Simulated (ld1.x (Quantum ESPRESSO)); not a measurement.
PBEsol PAW dataset for radium, scalar-relativistic all-electron reference.

ld1.x (Quantum ESPRESSO) 7.5 was run on this input:

```
&input
   title='Ra', zed=88., rel=1, dft='PBESOL', iswitch=3,
   config='[Rn] 5f-2 6d0 7s0 7p0',
   nld=4, rlderiv=3.90, eminld=-5.0, emaxld=5.0, deld=0.02
 /
 &inputp
   pseudotype=3, lpaw=.true., tm=.true., lloc=-1, rcloc=2.15,
   nlcc=.true., rcore=1.35,
   which_augfun='BESSEL', rmatch_augfun=2.25,
   file_pseudopw='Ra.UPF', file_wfcaegen='ae.wfc', file_wfcncgen='nc.wfc', file_beta='beta', file_chi='chi', file_wfcusgen='us.wfc'
 /
8
6S  1  0   2.00   0.00  2.30  2.75  0.0
7S  2  0   0.00   0.00  2.30  2.75  0.0
6P  2  1   6.00   0.00  3.15  3.60  0.0
7P  3  1   0.00   0.00  3.15  3.60  0.0
6D  3  2   0.00   0.00  2.35  2.75  0.0
6D  3  2   0.00  -0.20  2.35  2.75  0.0
5F  4  3  -2.00   0.10  2.45  3.20  0.0
5F  4  3  -2.00   2.20  2.45  3.20  0.0
 &test
   configts(1)='6s2 6p6 6d0 7s0 7p0'
 /
```

Command:

```bash
ld1.x < Ra.in > Ra.out
```

The program printed (shortened: banner, matrices, multipoles, cross overlaps and the repeated all-electron block are left out):

```
Program LD1 v.7.5
     --------------------------- All-electron run ----------------------------

     Ra
     scalar relativistic calculation

     atomic number is 88.00
     dft =PBESOL   lsd =0 sic =0 latt =0  beta=0.20 tr2=1.0E-14
     Exchange-correlation= PBESOL
                           (   1   4  10   8   0   0   0)
     mesh =1287 r(mesh) =  99.25211 a.u. xmin = -7.00 dx = 0.01250
     1 Ry =  13.60569312 eV, c = 137.03599908

     n l     nl                  e(Ry)          e(Ha)          e(eV)
     1 0     1S 1( 2.00)     -7660.1927     -3830.0964   -104222.2313
     2 0     2S 1( 2.00)     -1408.5308      -704.2654    -19164.0376
     2 1     2P 1( 6.00)     -1186.5050      -593.2525    -16143.2225
     3 0     3S 1( 2.00)      -350.0675      -175.0337     -4762.9108
     3 1     3P 1( 6.00)      -287.7292      -143.8646     -3914.7546
     4 0     4S 1( 2.00)       -86.5483       -43.2741     -1177.5490
     4 1     4P 1( 6.00)       -66.1605       -33.0802      -900.1590
     3 2     3D 1(10.00)      -230.0513      -115.0256     -3130.0068
     5 0     5S 1( 2.00)       -18.7332        -9.3666      -254.8788
     5 1     5P 1( 6.00)       -12.6410        -6.3205      -171.9901
     4 2     4D 1(10.00)       -44.4349       -22.2174      -604.5675
     6 0     6S 1( 2.00)        -3.4785        -1.7392       -47.3269
     5 2     5D 1(10.00)        -5.9965        -2.9983       -81.5866
     4 3     4F 1(14.00)       -20.9475       -10.4737      -285.0047
     6 1     6P 1( 6.00)        -2.1094        -1.0547       -28.6998
     6 2     6D 1( 0.00)        -0.8538        -0.4269       -11.6161
     7 0     7S 1( 0.00)        -0.9166        -0.4583       -12.4711
     7 1     7P 1( 0.00)        -0.6246        -0.3123        -8.4981

     final scf error:  3.2E-15 reached in  24 iterations

     Etot =  -49934.869403 Ry,  -24967.434702 Ha, -679398.509240 eV

     Ekin =   57772.838907 Ry,   28886.419454 Ha,  786039.517017 eV
     Encl = -125572.039188 Ry,  -62786.019594 Ha,-1708494.630016 eV
     Eh   =   18723.752876 Ry,    9361.876438 Ha,  254749.635745 eV
     Exc  =    -859.421999 Ry,    -429.711000 Ha,  -11693.031984 eV

     normalization and overlap integrals

     s(1S/1S) =  1.000000  <r> =   0.0146  <r2> =    0.0003  r(max) =   0.0087
     s(2S/2S) =  1.000000  <r> =   0.0612  <r2> =    0.0044  r(max) =   0.0516
     s(2P/2P) =  1.000000  <r> =   0.0564  <r2> =    0.0039  r(max) =   0.0438
     s(3S/3S) =  1.000000  <r> =   0.1578  <r2> =    0.0285  r(max) =   0.1455
     s(3P/3P) =  1.000000  <r> =   0.1611  <r2> =    0.0301  r(max) =   0.1474
     s(4S/4S) =  1.000000  <r> =   0.3439  <r2> =    0.1334  r(max) =   0.3239
     s(4P/4P) =  1.000000  <r> =   0.3688  <r2> =    0.1544  r(max) =   0.3448
     s(3D/3D) =  1.000000  <r> =   0.1463  <r2> =    0.0250  r(max) =   0.1207
     s(5S/5S) =  1.000000  <r> =   0.7312  <r2> =    0.5977  r(max) =   0.6857
     s(5P/5P) =  1.000000  <r> =   0.8255  <r2> =    0.7652  r(max) =   0.7673
     s(4D/4D) =  1.000000  <r> =   0.3843  <r2> =    0.1701  r(max) =   0.3491
     s(6S/6S) =  1.000000  <r> =   1.6675  <r2> =    3.1067  r(max) =   1.5071
     s(5D/5D) =  1.000000  <r> =   0.9957  <r2> =    1.1295  r(max) =   0.8804
     s(4F/4F) =  1.000000  <r> =   0.3877  <r2> =    0.1772  r(max) =   0.3081
     s(6P/6P) =  1.000000  <r> =   2.0576  <r2> =    4.7535  r(max) =   1.8179
     s(6D/6D) =  1.000000  <r> =   3.1626  <r2> =   11.3953  r(max) =   2.6450
     s(7S/7S) =  1.000000  <r> =   3.9192  <r2> =   17.0905  r(max) =   3.6153
     s(7P/7P) =  1.000000  <r> =   4.9566  <r2> =   27.3710  r(max) =   4.5844

     ------------------------ End of All-electron run ------------------------

     --------------------- Generating PAW atomic setup --------------------

      Generating local potential from pseudized AE potential:
      Matching radius rcloc =   2.1500

      Local pseudo, rcloc= 2.166 Estimated cut-off energy=     5.06 Ry

      Computing core charge for nlcc:

       r > 1.36 : true rho core
       r < 1.36 : rho core = a sin(br)/r    a=  11.25  b=   1.98

      Integrated core pseudo-charge :   9.89
      Wfc-us  6S rcutus= 2.781  Estimated cut-off energy=     7.30 Ry
      Wfc-us  7S rcutus= 2.781  Estimated cut-off energy=    14.86 Ry
      Wfc-us  6P rcutus= 3.570  Estimated cut-off energy=     6.91 Ry
      Wfc-us  7P rcutus= 3.570  Estimated cut-off energy=    13.00 Ry
      Wfc-us  6D rcutus= 2.781  Estimated cut-off energy=    14.44 Ry
      Wfc-us  6D rcutus= 2.781  Estimated cut-off energy=    15.84 Ry
      Wfc-us  5F rcutus= 3.231  Estimated cut-off energy=    26.25 Ry
      Wfc-us  5F rcutus= 3.231  Estimated cut-off energy=    17.30 Ry

     Required augmentation: BESSEL   radius:    2.250000
     Suggested rho cutoff for augmentation:  29.83 Ry

     Estimated PAW energy = -897.109242 Ryd

     ------------------- End of pseudopotential generation -------------------

     Computing logarithmic derivative in   3.92134
     Computing logarithmic derivative in   3.92134
     Computing the partial wave expansion
     R is outside the sphere for l=    0 j= 0.00
     R is outside the sphere for l=    0 j= 0.00
     R is outside the sphere for l=    1 j= 0.00
     R is outside the sphere for l=    1 j= 0.00
     R is outside the sphere for l=    2 j= 0.00
     R is outside the sphere for l=    2 j= 0.00
     R is outside the sphere for l=    3 j= 0.00
     R is outside the sphere for l=    3 j= 0.00

     ---------------------- Testing the pseudopotential ----------------------

     Ra
     scalar relativistic calculation

     atomic number is 88.00   valence charge is 10.00
     dft = SLA  PW   PSX  PSC   lsd =0 sic =0 latt =0  beta=0.20 tr2=1.0E-14
     mesh =1287 r(mesh) =  99.25211 xmin = -7.00 dx = 0.01250

     n l     nl             e AE (Ry)        e PS (Ry)    De AE-PS (Ry)
     1 0     6S   1( 2.00)       -3.47846       -3.47846       -0.00000
     2 1     6P   1( 6.00)       -2.10940       -2.10940       -0.00000
     3 2     6D   1( 0.00)       -0.85377       -0.85377       -0.00000
     2 0     7S   1( 0.00)       -0.91661       -0.91661       -0.00000
     3 1     7P   1( 0.00)       -0.62460       -0.62460       -0.00000

     eps = 4.9E-15  iter = 10

     Etot =  -49934.869403 Ry,  -24967.434702 Ha, -679398.509240 eV
     Etotps =  -897.109241 Ry,    -448.554621 Ha,  -12205.793032 eV

     Ekin =     101.817115 Ry,      50.908557 Ha,    1385.292420 eV
     Encl =    -168.888850 Ry,     -84.444425 Ha,   -2297.849866 eV
     Ehrt =      29.384496 Ry,      14.692248 Ha,     399.796436 eV
     Ecxc =    -859.422002 Ry,    -429.711001 Ha,  -11693.032022 eV
     (Ecc =     -14.335388 Ry,      -7.167694 Ha,    -195.042887 eV)

     ---------------------- End of pseudopotential test ----------------------
```

The ghost test of this file was not conclusive. Its overlap operator is not positive definite in a basis up to 400 Ry (lowest eigenvalue p -0.19), so the file is unfit for use: the generalised eigenproblem breaks down once the basis is large enough, and its test numbers describe a broken file.

Generation and configuration tests took about 7.8 s on one core of a shared server CPU.

Transferability test of the new file with ld1.x, input:

```
&input
   title='Ra', zed=88., rel=1, dft='PBESOL', iswitch=2,
   config='[Rn] 5f-2 6d0 7s0 7p0'
 /
 &test
   file_pseudo='Ra.UPF', nconf=8,
   configts(1)='6s2 6p6 6d0 7s0 7p0',
   configts(2)='6s2 6p6 6d0 7s2 7p0',
   configts(3)='6s2 6p6 6d0 7s1 7p0',
   configts(4)='6s2 6p6 6d0 7s1.5 7p0',
   configts(5)='6s2 6p6 6d0 7s1 7p1',
   configts(6)='6s2 6p6 6d0.5 7s1.5 7p0',
   configts(7)='6s2 6p5 6d0 7s2 7p0',
   configts(8)='6s2 6p6 6d1 7s0 7p0'
 /
```

```bash
ld1.x < Ra.test.in > Ra.test.out
```

Pseudopotential blocks of its output, shortened (energy terms left out):

```
     ---------------------- Testing the pseudopotential ----------------------

     n l     nl             e AE (Ry)        e PS (Ry)    De AE-PS (Ry)
     1 0     6S   1( 2.00)       -3.47846       -3.47846       -0.00000
     2 1     6P   1( 6.00)       -2.10940       -2.10940       -0.00000
     3 2     6D   1( 0.00)       -0.85377       -0.85377       -0.00000
     2 0     7S   1( 0.00)       -0.91661       -0.91661       -0.00000
     3 1     7P   1( 0.00)       -0.62460       -0.62460       -0.00000

     eps = 4.4E-15  iter = 55

     Etot =  -49934.869403 Ry,  -24967.434702 Ha, -679398.509240 eV
     Etotps =  -897.109241 Ry,    -448.554621 Ha,  -12205.793032 eV

     ---------------------- End of pseudopotential test ----------------------

          ---------------------- Testing the pseudopotential ----------------------

     n l     nl             e AE (Ry)        e PS (Ry)    De AE-PS (Ry)
     1 0     6S   1( 2.00)       -2.57456       -2.58081        0.00625  !
     2 1     6P   1( 6.00)       -1.22035       -1.22177        0.00142
     3 2     6D   1( 0.00)       -0.09752       -0.09660       -0.00092
     2 0     7S   1( 2.00)       -0.24305       -0.24388        0.00083
     3 1     7P   1( 0.00)       -0.07270       -0.07177       -0.00093

     eps = 2.3E-15  iter = 16

     Etot =  -49936.012039 Ry,  -24968.006020 Ha, -679414.055595 eV
     Etotps =  -898.254043 Ry,    -449.127022 Ha,  -12221.368861 eV
     dEtot_ae =      -1.142636 Ry
     dEtot_ps =      -1.144802 Ry,   Delta E=       0.002166 Ry

     ---------------------- End of pseudopotential test ----------------------

          ---------------------- Testing the pseudopotential ----------------------

     n l     nl             e AE (Ry)        e PS (Ry)    De AE-PS (Ry)
     1 0     6S   1( 2.00)       -2.99339       -2.99848        0.00509  !
     2 1     6P   1( 6.00)       -1.63446       -1.63642        0.00197
     3 2     6D   1( 0.00)       -0.45083       -0.45103        0.00021
     2 0     7S   1( 1.00)       -0.56687       -0.56819        0.00132
     3 1     7P   1( 0.00)       -0.33915       -0.33865       -0.00051

     eps = 7.7E-15  iter =180

     Etot =  -49935.609922 Ry,  -24967.804961 Ha, -679408.584502 eV
     Etotps =  -897.850683 Ry,    -448.925341 Ha,  -12215.880859 eV
     dEtot_ae =      -0.740518 Ry
     dEtot_ps =      -0.741442 Ry,   Delta E=       0.000924 Ry

     ---------------------- End of pseudopotential test ----------------------

          ---------------------- Testing the pseudopotential ----------------------

     n l     nl             e AE (Ry)        e PS (Ry)    De AE-PS (Ry)
     1 0     6S   1( 2.00)       -2.77457       -2.78064        0.00608  !
     2 1     6P   1( 6.00)       -1.41851       -1.42042        0.00190
     3 2     6D   1( 0.00)       -0.26673       -0.26641       -0.00032
     2 0     7S   1( 1.50)       -0.40081       -0.40203        0.00123
     3 1     7P   1( 0.00)       -0.20120       -0.20039       -0.00081

     eps = 6.0E-15  iter = 25

     Etot =  -49935.851536 Ry,  -24967.925768 Ha, -679411.871838 eV
     Etotps =  -898.092985 Ry,    -449.046492 Ha,  -12219.177546 eV
     dEtot_ae =      -0.982133 Ry
     dEtot_ps =      -0.983744 Ry,   Delta E=       0.001611 Ry

     ---------------------- End of pseudopotential test ----------------------

          ---------------------- Testing the pseudopotential ----------------------

     n l     nl             e AE (Ry)        e PS (Ry)    De AE-PS (Ry)
     1 0     6S   1( 2.00)       -2.67754       -2.68260        0.00506  !
     2 1     6P   1( 6.00)       -1.31958       -1.32235        0.00277
     3 2     6D   1( 0.00)       -0.16288       -0.16358        0.00070
     2 0     7S   1( 1.00)       -0.29681       -0.29745        0.00064
     3 1     7P   1( 1.00)       -0.11866       -0.11900        0.00034

     eps = 3.1E-15  iter = 24

     Etot =  -49935.837818 Ry,  -24967.918909 Ha, -679411.685193 eV
     Etotps =  -898.078763 Ry,    -449.039381 Ha,  -12218.984045 eV
     dEtot_ae =      -0.968415 Ry
     dEtot_ps =      -0.969522 Ry,   Delta E=       0.001107 Ry

     ---------------------- End of pseudopotential test ----------------------

          ---------------------- Testing the pseudopotential ----------------------

     n l     nl             e AE (Ry)        e PS (Ry)    De AE-PS (Ry)
     1 0     6S   1( 2.00)       -2.55500       -2.56164        0.00664  !
     2 1     6P   1( 6.00)       -1.20325       -1.20566        0.00242
     3 2     6D   1( 0.50)       -0.08922       -0.08895       -0.00027
     2 0     7S   1( 1.50)       -0.23601       -0.23669        0.00068
     3 1     7P   1( 0.00)       -0.07079       -0.07058       -0.00021

     eps = 4.4E-15  iter = 25

     Etot =  -49935.939031 Ry,  -24967.969516 Ha, -679413.062271 eV
     Etotps =  -898.180277 Ry,    -449.090138 Ha,  -12220.365218 eV
     dEtot_ae =      -1.069628 Ry
     dEtot_ps =      -1.071036 Ry,   Delta E=       0.001408 Ry

     ---------------------- End of pseudopotential test ----------------------

          ---------------------- Testing the pseudopotential ----------------------

     n l     nl             e AE (Ry)        e PS (Ry)    De AE-PS (Ry)
     1 0     6S   1( 2.00)       -3.26033       -3.25637       -0.00397
     2 1     6P   1( 5.00)       -1.85876       -1.85261       -0.00615  !
     3 2     6D   1( 0.00)       -0.58257       -0.57902       -0.00355
     2 0     7S   1( 2.00)       -0.66544       -0.66665        0.00121
     3 1     7P   1( 0.00)       -0.40047       -0.39717       -0.00330

     eps = 8.3E-15  iter = 45

     Etot =  -49934.480669 Ry,  -24967.240334 Ha, -679393.220237 eV
     Etotps =  -896.723690 Ry,    -448.361845 Ha,  -12200.547348 eV
     dEtot_ae =       0.388734 Ry
     dEtot_ps =       0.385551 Ry,   Delta E=       0.003184 Ry

     ---------------------- End of pseudopotential test ----------------------

          ---------------------- Testing the pseudopotential ----------------------

     n l     nl             e AE (Ry)        e PS (Ry)    De AE-PS (Ry)
     1 0     6S   1( 2.00)       -2.91718       -2.92318        0.00600  !
     2 1     6P   1( 6.00)       -1.56597       -1.56928        0.00331
     3 2     6D   1( 1.00)       -0.40361       -0.40438        0.00077
     2 0     7S   1( 0.00)       -0.52565       -0.52590        0.00025
     3 1     7P   1( 0.00)       -0.30914       -0.30993        0.00079

     eps = 9.6E-15  iter = 18

     Etot =  -49935.491095 Ry,  -24967.745547 Ha, -679406.967778 eV
     Etotps =  -897.731424 Ry,    -448.865712 Ha,  -12214.258255 eV
     dEtot_ae =      -0.621691 Ry
     dEtot_ps =      -0.622182 Ry,   Delta E=       0.000491 Ry

     ---------------------- End of pseudopotential test ----------------------
```
